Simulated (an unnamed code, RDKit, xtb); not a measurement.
System: 4-fluoropyrimidine, C4H3FN2, net charge 0, singlet state. SMILES: Fc1ccncn1

Atoms: F1, C2, C3, C4, N5, C6, N7, H8, H9, H10. Bonds: F1-C2, C2-C3, C2-N7, C3-C4, C3-H8, C4-N5, C4-H9, N5-C6, C6-N7, C6-H10.

Optimised bond lengths (Å) and angles (degrees) at several levels: GFN-FF with xtb; UFF with RDKit; SVWN5/def2-TZVP with the unnamed code; PBE/def2-TZVP with the unnamed code; B3LYP-D3(BJ)/def2-TZVP with the unnamed code.

```tsv
coordinate	GFN-FF	UFF	SVWN5/def2-TZVP	PBE/def2-TZVP	B3LYP-D3(BJ)/def2-TZVP
F1-C2	1.354	1.355	1.323	1.344	1.334
C2-C3	1.374	1.395	1.383	1.394	1.387
C2-N7	1.321	1.359	1.304	1.316	1.307
C3-C4	1.367	1.395	1.381	1.392	1.384
C3-H8	1.076	1.082	1.092	1.089	1.080
C4-N5	1.314	1.359	1.331	1.345	1.337
C4-H9	1.081	1.082	1.097	1.094	1.084
N5-C6	1.316	1.359	1.322	1.335	1.326
F1-C2-C3	119.0	120.2	119.2	119.1	119.1
F1-C2-N7	120.1	119.9	116.7	116.4	116.6
```
